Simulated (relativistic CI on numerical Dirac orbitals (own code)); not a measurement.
# Slater and spin-orbit integrals, Fl¹⁰⁰⁺

Computed by Dirac-Coulomb-Breit CI, KLI orbitals optimised for each configuration, model QED (radiative potential, 1s self-energy scaled to tabulated hydrogen-like ionisation energies up to Z = 110 and extrapolated), unscaled Slater integrals (own radial code, finite nucleus).

Slater integrals F^k, G^k are unscaled and averaged over j, outside the closed core [Ne]; ζ comes from projecting the Hamiltonian with its Breit term on Σ l·s of the shell.

- 3s²3p²: F^2(3p,3p) = 897720, ζ(3p) = 1.7971e+07 cm⁻¹; <r>(3p) = 0.1032, <r^2>(3p) = 0.01259 (bohr units).
- 3s²3p3d: ζ(3p) = 1.7974e+07, F^2(3p,3d) = 927220, G^1(3p,3d) = 977780, G^3(3p,3d) = 650600, ζ(3d) = 1.9006e+06 cm⁻¹; <r>(3p) = 0.1032, <r^2>(3p) = 0.01259, <r>(3d) = 0.09592, <r^2>(3d) = 0.01063 (bohr units).
- 3s3p³: F^2(3p,3p) = 897680, G^1(3s,3p) = 1.1774e+06, ζ(3p) = 1.7977e+07 cm⁻¹; <r>(3s) = 0.09787, <r^2>(3s) = 0.01112, <r>(3p) = 0.1032, <r^2>(3p) = 0.01259 (bohr units).

Averages of the first 10 configurations, taken without configuration mixing, which lowers the lowest level and can move excited configurations by several eV; other configurations of the list can lie among them:

```
Configuration  Parity  States  Average energy above the lowest level (eV)
       3s²3p²    even      15                                      4441.1
      3s²3p3d     odd      60                                      6307.2
        3s3p³     odd      40                                      7009.0
       3s²3d²    even      45                                      8188.8
          3p⁴    even      15                                      9619.4
      3s3p²3d    even     300                                      8857.0
       3p²3d²    even     675                                     13294.8
      3s3p3d²     odd     540                                     10720.5
        3p³3d     odd     200                                     11449.3
      3s²3d4s    even      20                                     13569.4
```

Time and hardware: the calculation behind this took 0.99 s (wall time) on one thread (processor not recorded).
